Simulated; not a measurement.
Species: C6H8N (charge +1) with the pieces (SMILES) [NH2+]=C1C=CC=CC1 (charge 1, multiplicity 1), formula C6H8N.

Q: How many basis functions does frozen-core CCSD(T)/def2-TZVPP // B3LYP-D3(BJ)/def2-SVP use, how many core orbitals are frozen, and how many electrons are correlated?

A: 329 basis functions and 7 frozen orbitals, which leaves 36 correlated electrons. Core time is of the order of minutes.
